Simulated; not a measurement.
**Relative stability**

The two ends of one reaction step of CH₇AlO₃, closed shell (PBE0-D4/def2-TZVP).

A:

Al1  (-0.813, -0.408, 0.894)
H2  (-0.432, -0.752, 2.392)
O3  (-0.829, -1.728, -0.204)
O4  (-1.860, 0.934, 0.552)
H5  (0.195, 1.452, -0.112)
O6  (0.672, 0.663, 0.182)
C7  (1.590, 0.190, -0.811)
H8  (-1.460, -1.772, -0.920)
H9  (-2.532, 1.241, 1.155)
H10  (2.343, 0.956, -0.998)
H11  (2.061, -0.700, -0.403)
H12  (1.065, -0.076, -1.728)
(Å)

B:

```json
{"atom": "Al1", "x (Å)": "-0.5928", "y (Å)": "-0.6085", "z (Å)": "0.0456"}
{"atom": "H2", "x (Å)": "-0.1300", "y (Å)": "0.5225", "z (Å)": "2.0954"}
{"atom": "O3", "x (Å)": "-0.8847", "y (Å)": "-2.1636", "z (Å)": "0.6425"}
{"atom": "O4", "x (Å)": "-1.7539", "y (Å)": "0.6221", "z (Å)": "-0.0749"}
{"atom": "H5", "x (Å)": "0.2505", "y (Å)": "-0.1112", "z (Å)": "2.2369"}
{"atom": "O6", "x (Å)": "0.9182", "y (Å)": "-0.3351", "z (Å)": "-0.6280"}
{"atom": "C7", "x (Å)": "1.5131", "y (Å)": "0.7695", "z (Å)": "-1.2418"}
{"atom": "H8", "x (Å)": "-1.7227", "y (Å)": "-2.4566", "z (Å)": "0.9915"}
{"atom": "H9", "x (Å)": "-2.6697", "y (Å)": "0.5412", "z (Å)": "0.1797"}
{"atom": "H10", "x (Å)": "2.3505", "y (Å)": "1.1352", "z (Å)": "-0.6366"}
{"atom": "H11", "x (Å)": "1.9096", "y (Å)": "0.4843", "z (Å)": "-2.2221"}
{"atom": "H12", "x (Å)": "0.8119", "y (Å)": "1.6000", "z (Å)": "-1.3882"}
```

Computed with an electronic-structure code (basis: def2-TZVPP); correlated methods freeze the cores. B3LYP uses VWN-RPA correlation.

(1) Which structure is lower at CCSD(T), and by how much? (Judge from chemistry; the value comes from the calculation.)

(2) Do the other methods give the same order? (A judgement: the text doesn't fix the answer.)

The T1 diagnostic stays at or below 0.012.

## Answers

(1) By the calculation: B, by 0.101 eV (electronic energy, against the other). By their contacts, A is CH₇AlO₃ ([CH3][OH][AlH]([OH])[OH]) and B is a complex of CH₅AlO₃ ([CH3][O][Al]([OH])[OH]) + H₂.

(2) Computed: Not all: SPW92 gives the other order.

| method | E(B) − E(A) (eV) |
| --- | --- |
| SPW92 | 0.038 |
| PBE-D4 | -0.134 |
| BLYP-D4 | -0.218 |
| r2SCAN-D4 | -0.147 |
| B97M-V | -0.003 |
| PBE0-D4 | -0.076 |
| B3LYP-D4 | -0.158 |
| r2SCAN0-D4 | -0.098 |
| BHLYP-D4 | -0.086 |
| CAM-B3LYP-D4 | -0.095 |
| wB97X-V | -0.080 |
| wB97M-V | -0.092 |
| B2PLYP | -0.161 |
| PBE-QIDH | -0.080 |
| RPA on PBE | -0.092 |
| HF | -0.071 |
| MP2 | -0.172 |
| CCSD | -0.091 |
| CCSD(T) | -0.101 |

Labels in which every atom is bracketed show which atoms are joined, not bond orders.

For scale, one of the runs: CCSD(T)/def2-TZVPP, 264 basis functions, launched by `dft run in.yaml --threads 8 --pin off --events-out ev --progress --plain --max-ram 19148MiB`. The run took 61 s on 8 CPU threads of an Intel Xeon Platinum 8259CL (shared host), with 6.7 GiB of host memory at its peak.
